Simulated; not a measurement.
Values are calculated unless marked as measured or tabulated.
I8+, 45 electrons, occupied as [Ar] 3d10 4s2 4p5 4d10 (not the ground configuration). Code: a radial shooting solver on a logarithmic mesh with Libxc functionals. Model: scalar-relativistic Kohn-Sham, PBE, spin-polarised, spherical densities, finite nucleus; open shells are filled with parallel spins first (spin-orbit coupling, left out, can overturn this in heavy ions); Fermi nuclear charge, rms radius 4.75 fm.

Radial electron density D(r) = 4 pi r^2 rho(r):

```
   r/bohr * D(r) (the largest magnitude, 88.9, reaches the edge; | marks zero)
 0.003852 |          *
 0.004976 |              *
 0.006428 |                    *
 0.008303 |                           *
  0.01064 |                                 *
  0.01374 |                                       *
  0.01775 |                                         *
  0.02293 |                                         *
  0.02963 |                                      *
  0.03827 |                                    *
  0.04943 |                                        *
  0.06335 |                                                *
  0.08183 |                                                      *
   0.1057 |                                                  *
   0.1365 |                                         *
   0.1764 |                                       *
   0.2278 |                                             *
    0.292 |                                         *
   0.3771 |                        *
   0.4872 |              *
   0.6293 |               *
   0.8129 |              *
     1.05 |        *
    1.346 |  *
    1.738 |*
    2.245 *
      2.9 *
```

D(r) has 4 maxima, at r = 0.0191, 0.0845, 0.243, 0.698 bohr, and minima at 0.0371, 0.160, 0.515 bohr, inside which lie 1.98, 11.23, 29.02 electrons.

Timing: the calculation behind this took 0.17 s of wall time on one thread (processor not recorded).
